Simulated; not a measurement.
A geometry optimisation was started from the structure below. Cl3Li3, start arrangement: pentagonal pyramid, atoms in the order Li-Cl-Li-Cl-Li-Cl.

```xyz
6

Li     2.0229     0.0000    -0.2101
Cl     0.6251     1.9239    -0.2101
Li    -1.6365     1.1890    -0.2101
Cl    -1.6365    -1.1890    -0.2101
Li     0.6251    -1.9239    -0.2101
Cl     0.0000     0.0000     1.0503
```
Charge 0, spin multiplicity 1.

Question: What does the optimisation end at, by PBE0-D3(BJ)/def2-TZVP, restricted?

Answer: After 14 energy evaluations the energy has fallen by 710.2 kJ/mol and the atoms rearrange to a network that is planar, 6 bonds (3 Cl with 2 neighbours, 3 Li with 2 neighbours). Against the start: No longer counted as bonds: Li1–Li5 (2.38 → 3.32 Å), Cl2–Cl6 (2.38 → 4.09 Å), Li3–Cl6 (2.38 → 4.28 Å), Cl4–Cl6 (2.38 → 4.09 Å). The end point (D3h): minimum.

Final geometry:
Bond lengths (Å): Li1–Cl2 2.172, Li1–Cl6 2.172, Cl2–Li3 2.172, Li3–Cl4 2.172, Cl4–Li5 2.172, Li5–Cl6 2.172; angles (°): Cl2–Li1–Cl6 140.5, Li1–Cl2–Li3 99.5, Cl2–Li3–Cl4 140.4, Li3–Cl4–Li5 99.5, Cl4–Li5–Cl6 140.5, Li1–Cl6–Li5 99.5.

Bonds are judged by distance (1.2 times the sum of covalent radii, 1.32 for bridging hydrogen, 1.5 where pieces are held stiffly; atoms across a flat four-ring of two O, N, S or halogen bridges, and doubly bridged s-block atoms, are not joined).
